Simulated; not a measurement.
The numbers below are computed, except where a source is named.
Neutral ytterbium, configuration [Xe] 4f14 6p2 (not the ground configuration). Code: a radial shooting solver on a logarithmic mesh with Libxc functionals. Model: non-relativistic Kohn-Sham, SOGGA, spin-polarised, spherical densities, point nucleus; open shells are filled with parallel spins first (spin-orbit coupling, left out, can overturn this in heavy ions); relativity is left out, which matters for an element this heavy.

Unscreened Slater integrals over Kohn-Sham orbitals (cm^-1). They are taken over the spin-up orbitals. Empty in this configuration: 6s.

integral,value
"F0(6p,6p)",37895
"F2(6p,6p)",20805
"F0(6p,4f)",49573
"F2(6p,4f)",3864.8
"G2(6p,4f)",953.22
"G4(6p,4f)",838.97
"F0(6p,5p)",48199
"F2(6p,5p)",8435.4
"G0(6p,5p)",1486.8
"G2(6p,5p)",1922.1
"F0(6p,5s)",48537
"G1(6p,5s)",2230.6
"F0(6p,6s)",41763
"G1(6p,6s)",26589
"F0(4f,4f)",277900
"F2(4f,4f)",129440
"F4(4f,4f)",80731
"F6(4f,4f)",57950
"F0(4f,5p)",160860
"F2(4f,5p)",50745
"G2(4f,5p)",25272
"G4(4f,5p)",19460
"F0(4f,5s)",177750
"G3(4f,5s)",27835
"F0(4f,6s)",62718
"G3(4f,6s)",1555.7
"F0(5p,5p)",131920
"F2(5p,5p)",70731
"F0(5p,5s)",139820
"G1(5p,5s)",95479
"F0(5p,6s)",60269
"G1(5p,6s)",3524.2
"F0(5s,5s)",149580
"F0(5s,6s)",60860
"G0(5s,6s)",2049.8
"F0(6s,6s)",47821

Derived for the open shells (J is the average intra-shell exchange parameter used in DFT+U). 6p: J = F2/5 = 4161 cm^-1.

The run behind this took 0.42 s on one thread (processor not recorded).
